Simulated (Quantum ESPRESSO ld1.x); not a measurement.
The mendelevium ion Md42+, 59 electrons, occupied as [Kr] 4d10 4f13.

Calculated with ld1.x of Quantum ESPRESSO 7.5: Dirac Kohn-Sham, relativistic LDA (MacDonald-Vosko exchange, VWN5 correlation), spin-unpolarised, spherical densities, point nucleus; open shells fill j = l - 1/2 first.

Energy parts (eV):
total: -946306
kinetic: 1236128
electron-nucleus: -2419881
Hartree: 248157
exchange-correlation: -10710

Orbitals (lengths in bohr, moments of r in powers of bohr; <r^-3> diverges for s and p1/2):
| orbital | occ. | eigenvalue (eV) | <r^-3> | small-component weight |
|---|---|---|---|---|
| 1s1/2 | 2 | -146611.995 | - | 1.59e-01 |
| 2s1/2 | 2 | -29683.704 | - | 3.82e-02 |
| 2p1/2 | 2 | -28746.023 | - | 3.82e-02 |
| 2p3/2 | 4 | -22676.691 | 49350 | 3.10e-02 |
| 3s1/2 | 2 | -8834.240 | - | 1.33e-02 |
| 3p1/2 | 2 | -8414.342 | - | 1.33e-02 |
| 3p3/2 | 4 | -6971.205 | 12860 | 1.11e-02 |
| 3d3/2 | 4 | -6344.417 | 2320 | 1.10e-02 |
| 3d5/2 | 6 | -6066.934 | 1684 | 1.05e-02 |
| 4s1/2 | 2 | -3415.477 | - | 5.18e-03 |
| 4p1/2 | 2 | -3221.695 | - | 5.08e-03 |
| 4p3/2 | 4 | -2810.516 | 3760 | 4.28e-03 |
| 4d3/2 | 4 | -2514.349 | 658.9 | 4.09e-03 |
| 4d5/2 | 6 | -2439.330 | 465.9 | 3.91e-03 |
| 4f5/2 | 6 | -2052.076 | 125.2 | 3.60e-03 |
| 4f7/2 | 7 | -2030.040 | 116.0 | 3.52e-03 |

The highest occupied level is 4f7/2 at -2030.0 eV. Summed over all electrons, <r^2> = 3.338 bohr^2, which gives a Langevin (diamagnetic) susceptibility term of -2.64 x 10^-6 cm^3/mol. For comparison, the ionisation energy in NIST's Atomic Spectra Database is 1930 eV (theoretical). In exact Kohn-Sham theory the highest level is minus the ionisation energy, but local and semilocal functionals leave it too shallow, through self-interaction and a potential that decays too fast; potentials with the right tail come closer.

Beside tabulated values, note that spin-unpolarised runs miss the spin-polarisation part of the exchange energy of open shells.

Run time: the run behind this took 0.74 s of wall time on one thread of Intel Xeon at 2.6 GHz. The host was shared, so the time is rough.
